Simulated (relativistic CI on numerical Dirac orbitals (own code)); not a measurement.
Rn60+: computed level list

These numbers are calculated, not measured: Dirac-Coulomb-Breit CI, separate exchange-only KLI orbitals for each configuration, model QED, unscaled Slater integrals (own radial code, finite nucleus).

Configuration list (outside the closed core [Ne]): 3s2.3p6.3d8, 3s2.3p5.3d9, 3s2.3p4.3d10, 3s.3p6.3d9, 3p6.3d10, 3s.3p5.3d10, 3s2.3p6.3d7.4s, 3s2.3p6.3d7.4p, 3s2.3p4.3d9.4s, 3s2.3p6.3d7.4d, 3s2.3p4.3d9.4p, 3s2.3p5.3d8.4s, 3s2.3p6.3d7.4f, 3s2.3p4.3d9.4d, 3s2.3p5.3d8.4p, 3s.3p5.3d9.4s, 3s2.3p6.3d6.4s2, 3s.3p5.3d9.4p, 3s2.3p5.3d8.4d, 3s2.3p6.3d6.4s.4p, 3s.3p6.3d8.4s, 3s.3p5.3d9.4d, 3s2.3p5.3d8.4f, 3p6.3d9.4s, 3s2.3p6.3d7.5s, 3s2.3p6.3d6.4p2, 3s2.3p6.3d6.4s.4d, 3s.3p6.3d8.4p, 3s2.3p6.3d7.5p, 3s2.3p5.3d7.4s2, 3p6.3d9.4p, 3s2.3p6.3d6.4p.4d, 3s2.3p6.3d7.5d, 3s2.3p6.3d7.5f, 3s2.3p5.3d7.4s.4p, 3p6.3d9.4d. Levels of other configurations are missing.

| No. | Configuration | Term | J | E (eV) | % | Next component (%) | Lifetime (s) |
| --- | --- | --- | --- | --- | --- | --- | --- |
| 41 | 3d7(4F).4s | 5F | 4 | 2551.62 | 73 | 11 3F | 6.09e-11 |
| 42 | 3d7(2P).4p | 3P° | 1 | 2554.20 | 30 | 21 3D° | 1.15e-11 |
| 43 | 3d7(4F).4s | 3F | 3 | 2554.42 | 46 | 35 5F | 2.28e-11 |
| 44 | 3d7(2P).4p | 3D° | 2 | 2554.99 | 29 | 23 3F° | 1.54e-11 |
| 45 | 3d7(4F).4s | 5F | 5 | 2559.26 | 38 | 25 3H | 5.53e-11 |
| 46 | 3d7(4F).4s | 3F | 4 | 2562.06 | 38 | 37 3H | 2.10e-11 |
| 47 | 3d7(2D).4p | 3P° | 2 | 2563.48 | 28 | 27 3D° | 7.23e-12 |
| 48 | 3d7(2D).4p | 3F° | 3 | 2564.66 | 27 | 23 3D° | 9.75e-12 |
| 49 | 3d7(2D).4s | 3D | 1 | 2565.18 | 27 | 26 3P | 3.47e-11 |
| 50 | 3d7(4P).4s | 5P | 2 | 2565.24 | 33 | 21 3D | 2.84e-11 |
| 51 | 3d7(4P).4s | 5P | 3 | 2566.70 | 55 | 22 3D | 6.21e-11 |
| 52 | 3d7(2P).4s | 3P | 1 | 2569.36 | 47 | 25 5P | 2.16e-11 |
| 53 | 3d7(2H).4s | 3H | 6 | 2569.53 | 100 |  | 4.55e-11 |
| 54 | 3d7(4P).4s | 3P | 2 | 2571.05 | 47 | 15 1D | 1.59e-11 |
| 55 | 3d7(2P).4s | 3P | 0 | 2571.17 | 100 |  | 1.73e-11 |
| 56 | 3d7(2H).4s | 1H | 5 | 2571.97 | 59 | 41 3H | 2.25e-11 |
| 57 | 3d7(2F).4s | 3F | 4 | 2579.81 | 61 | 19 3G | 3.24e-11 |
| 58 | 3d7(2F).4s | 3F | 3 | 2580.57 | 43 | 34 3G | 2.69e-11 |
| 59 | 3d7(2F).4s | 1F | 3 | 2585.00 | 38 | 30 3D | 2.41e-11 |
| 60 | 3d7(2F).4s | 3F | 2 | 2585.28 | 60 | 19 1D | 2.26e-11 |
| 61 | 3d7(2D).4s | 3D | 1 | 2607.29 | 89 | 5 1P | 1.91e-11 |
| 62 | 3d7(2D).4s | 3D | 2 | 2608.53 | 53 | 36 1D | 1.43e-11 |
| 63 | 3d7(4F).4p | 5F° | 3 | 2676.04 | 31 | 25 5D° | 1.79e-13 |
| 64 | 3d7(4F).4p | 5G° | 4 | 2676.54 | 36 | 24 3G° | 5.81e-13 |
| 65 | 3d7(2H).4p | 3I° | 5 | 2683.87 | 28 | 24 3G° | 7.45e-13 |
| 66 | 3d7(4F).4p | 5D° | 4 | 2685.10 | 24 | 23 3F° | 7.27e-14 |
| 67 | 3d7(2D).4p | 3F° | 2 | 2688.60 | 30 | 21 5G° | 4.26e-13 |
| 68 | 3d7(2D).4p | 3D° | 1 | 2688.66 | 38 | 27 5D° | 3.23e-13 |
| 69 | 3d7(4P).4p | 5P° | 2 | 2689.69 | 21 | 19 3D° | 9.93e-13 |
| 70 | 3d7(2P).4p | 3P° | 0 | 2690.83 | 43 | 41 5D° | 1.56e-11 |
| 71 | 3d7(2H).4p | 3I° | 6 | 2693.57 | 40 | 33 1I° | 1.74e-11 |
| 72 | 3d7(4P).4p | 3D° | 3 | 2694.47 | 32 | 20 5D° | 7.61e-14 |
| 73 | 3d7(2P).4p | 3D° | 1 | 2695.21 | 35 | 17 5P° | 6.49e-14 |
| 74 | 3d7(2H).4p | 3G° | 5 | 2695.89 | 61 | 20 3H° | 5.32e-14 |
| 75 | 3d7(4F).4s | 5F | 3 | 2697.90 | 45 | 27 3D | 3.55e-11 |
| 76 | 3d7(4F).4s | 5F | 2 | 2698.62 | 52 | 14 1D | 3.41e-11 |
| 77 | 3d7(2F).4p | 3G° | 4 | 2703.34 | 29 | 27 1G° | 3.46e-13 |
| 78 | 3d7(4F).4s | 3F | 2 | 2704.05 | 37 | 32 5P | 2.51e-11 |
| 79 | 3d7(2P).4s | 3P | 1 | 2704.16 | 41 | 32 5F | 3.43e-11 |
| 80 | 3d7(2F).4p | 3F° | 3 | 2704.33 | 33 | 27 3G° | 1.38e-13 |
| 81 | 3d7(2G).4s | 3G | 5 | 2708.68 | 37 | 30 3H | 3.15e-11 |
| 82 | 3d7(2H).4s | 3H | 4 | 2708.77 | 49 | 31 3G | 3.80e-11 |
| 83 | 3d7(2F).4p | 3G° | 3 | 2709.01 | 34 | 27 1F° | 8.91e-14 |
| 84 | 3d7(2F).4p | 3F° | 2 | 2709.95 | 27 | 24 1D° | 6.99e-14 |
| 85 | 3d7(2P).4s | 3P | 1 | 2710.59 | 41 | 29 5P | 2.52e-11 |

Energies count from the lowest computed level; ° marks odd parity; lifetimes are radiative, by E1, M1, E2, M2 decay to levels of this space only. Percentages are summed over parent terms; the parents shown are those of the largest component, closed shells are left out there.

The mean weight of the leading LS term, summed over parents, in these 45 levels is 44 %, and that of the leading jj configuration (from the same eigenvectors) 99 %, so jj coupling describes them better and the LS labels are nominal.

At this charge energies of transitions that change n are usually good to better than 1 %, and those within a shell (Δn = 0) to a few per cent.

LS names give the leading component of a level, which can be under half, so a name can repeat, a term be missing and a line seem to break the LS rules.

Run time: the run behind this took 8.8 s (wall time) on one thread (processor not recorded).
